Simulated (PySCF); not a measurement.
Where does 3-fluoroaniline take a proton?

Parent: 3-fluoroaniline, `Nc1cccc(F)c1` (C6H6FN). Non-hydrogen atoms are numbered in `[NH2:1][c:2]1[cH:3][cH:4][cH:5][c:6]([F:7])[cH:8]1`. These are map numbers, not IUPAC locants.

Level of theory: ωB97X-D3(BJ)/def2-TZVP single points in PySCF, grid level 2; every species was optimised with PBE0-D3(BJ)/def2-SVP. ωB97X-D3(BJ) is ωB97X-V with D3(BJ) in place of VV10. Zero-point and thermal terms (298.15 K, 1 bar) come from unscaled PBE0-D3(BJ)/def2-SVP harmonic frequencies, with soft modes damped to free rotors in the entropy.

```csv
site,product,PA / eV,GB / eV,gas share,above best in chloroform / eV
C5 (aromatic carbon),[NH2+]=C1C=CCC(F)=C1,9.23,8.91,99.2 %,0.228
C3 (aromatic carbon),[NH2+]=C1C=C(F)C=CC1,9.10,8.78,0.7 %,0.341
N1 (aryl amine nitrogen),[NH3+]c1cccc(F)c1,9.02,8.72,< 0.1 %,0.000
C8 (aromatic carbon),[NH2+]=C1C=CC=C(F)C1,8.97,8.65,< 0.1 %,0.445
C4 (aromatic carbon),NC1=CC(F)=CC[CH+]1,7.83,7.54,< 0.1 %,1.601
```

PA is −ΔH and GB is −ΔG of B + H⁺ → BH⁺ in the gas phase. Shares are Boltzmann weights among the listed products; an error of 10 kJ/mol changes a ratio about 56-fold. Sites whose products fell apart, merged with another or lost in a GFN2-xTB screen aren't listed. Values in solvent are IEF-PCM free energies relative to the most favourable product.

Of the listed sites C5 (aromatic carbon) is favoured in the gas phase, 0.13 eV ahead of C3 in free energy.

In chloroform the product from N1 is solvated 2.17 eV more strongly than the parent (electrostatics only); N1 comes first there, though a continuum can't settle small differences.

Measured values (NIST Chemistry WebBook, evaluated or the median of agreeing entries): proton affinity (−ΔH) 867 kJ/mol (computed 891, difference 23); gas-phase basicity (−ΔG) 836 kJ/mol (computed 859, difference 24). These are compared with the most favourable site that keeps the skeleton.

Known limits: the order of C3 and N1, of N1 and C8 is undecided: the gaps lie inside the method's error (some 10 kJ/mol, one structure a species).

Hardware: 1 thread of Intel Xeon 6975P-C, shared with other jobs. Command: `OMP_NUM_THREADS=1 python redox_run.py task.json out`. Structures, frequencies and single points: 48 min.

Differences come from unrounded values, so a last digit can differ from that of the printed terms.
